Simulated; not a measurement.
Reactions of CH₇NOSi₂, SMILES `C=N[SiH](O)[SiH3]`.

Isolated molecules relaxed with PBE0-D4/def2-TZVP; ΔE leaves out vibrations. CBS: MP2 limit from def2 TZ/QZ plus the TZ coupled-cluster correction, frozen cores. This one scheme is used for every species, atoms too. For atomizations the MP2-based limit and the directly extrapolated one differ by several kJ/mol either way, and by 10 to 25 for some Ge, Se and Sn compounds, so smaller differences from it don't rank the levels. DFT in def2-TZVPP. Open shells (•) are unrestricted, without spin–orbit coupling. Spin–orbit coupling would lower the free atoms: a little for C, O, Si. Bonds to Br, Ga, Ge, Se are less sure, by a few kJ/mol each and by 10 to 20 or more in all where they break to atoms, as the def2 sets lack core-valence functions. Scalar relativity is left out up to krypton. One conformer a species, not always the lowest.

| reaction | ωB97X-V (kJ/mol) | CCSD(T)/CBS(def2) (kJ/mol) |
| --- | --- | --- |
| `C=N[SiH](O)[SiH3]` + `[BH2][GeH2][Br]` → `[BH2][GeH2][SiH3]` + `C=N[SiH](O)Br` | -47 | -58 |
| `C=N[SiH](O)[SiH3]` + `BO` → `BO[SiH](O)[SiH3]` + `C=N` | -51 | -53 |
| `C=N[SiH](O)[SiH3]` + NH₃ → `C=N[SiH](N)O` + SiH₄ | -75 | -76 |
| `C=N[SiH](O)[SiH3]` + `[GaH3]` → `C=N[SiH](O)[GaH2]` + SiH₄ | -6 | -12 |
| `C=N[SiH](O)[SiH3]` → C• + 7 H• + N• + O• + 2 Si• | 4247 | 4227 |
| `C=N[SiH](O)[SiH3]` + `C[SiH2]P` → `O[SiH]([SiH3])P` + `C=N[SiH2]C` | 7 | 6 |
| `C=N[SiH](O)[SiH3]` + `N[SiH2]C[SeH]` → `C=N[SiH](N)O` + `[SiH3][SiH2]C[SeH]` | -24 | -26 |
| `C=N[SiH](O)[SiH3]` + `[CH3][Ge]([OH])([F])[Cl]` → `C=N[SiH](C)[SiH3]` + `[OH][Ge]([OH])([F])[Cl]` | 71 | 74 |
| `C=N[SiH](O)[SiH3]` → `OC1[SiH2]N[SiH2]1` | 20 | 24 |
| `C=N[SiH](O)[SiH3]` + `BC` → `O[SiH2][SiH3]` + `BCN=C` | 110 | 113 |

Largest T1 diagnostic: 0.014, for `BO`.

Wall times of runs on species here (4 to 14 atoms): PBE0-D4/def2-TZVPP single point (24 runs), 0.45 to 12 s each on 2 to 4 threads; PBE0-D4/def2-TZVP vibrational analysis (17 runs), 7.5 s to 3.2 min each on 2 to 4 threads, plus one NVIDIA H100 GPU for 2 of the runs. They ran on various AMD EPYC, Arm Neoverse and Intel Xeon processors (where recorded). Some hosts and some GPUs were shared, so the times are rough. The program was a development build.
